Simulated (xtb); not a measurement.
xtb input:

```bash
xtb mol.xyz --gfn 1 --sp --chrg 1 --uhf 0
```
mol.xyz:
```
2

Mg    -0.00000000    -0.00000000    -1.24137164
Cl     0.00000000     0.00000000     0.87626233
```

Problem. Predict the final energy.

Solution. -4.46907 Eh (GFN1-xTB).
